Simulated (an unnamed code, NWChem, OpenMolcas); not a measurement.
# From F to I: the HOMO–LUMO gap

Gas-phase molecules, one atom swapped for its congeners: C3H7F (1-fluoropropane) `CCCF`; C3H7Cl (1-chloropropane) `CCCCl`; C3H7Br (1-bromopropane) `CCCBr`; C3H7I (1-iodopropane) `CCCI`. All are singlets with charge 0.

Shapes, held fixed at every level: PBE0-D4/def2-TZVP. Flexible molecules stand in one conformer, not always the lowest. Programs: unnamed code, NWChem 7.3.0, OpenMolcas 26.06. A level may come from different programs for different species; with the same settings they agree closely. Values in eV.

| level | C3H7F | C3H7Cl | C3H7Br | C3H7I |
| --- | --- | --- | --- | --- |
| HF/STO-3G | 25.98 | 20.32 | 17.80 | 15.43 |
| HF/3-21G | 20.04 | 17.40 | 15.29 | 12.94 |
| HF/def2-SVP | 17.94 | 16.13 | 14.93 | 12.80 |
| PBE0/def2-SVP | 11.04 | 9.58 | 8.13 | 6.61 |

At PBE0/def2-SVP the HOMO–LUMO gap falls at every step, from 11.04 to 6.61 eV. Every level shows the same order. For atoms past krypton def2 sets carry core potentials with scalar relativity. All-electron rows are non-relativistic unless named. Relativity is left out for Br. Orbital gaps aren't excitation energies, and the LUMO depends on the basis.

Wall times: unnamed code (6 runs), 0.04 to 20 s each. They ran on one thread of various AMD EPYC, Arm Neoverse and Intel Xeon processors. The times give a sense of scale. The hosts were shared with other jobs. The unnamed code was a development build.
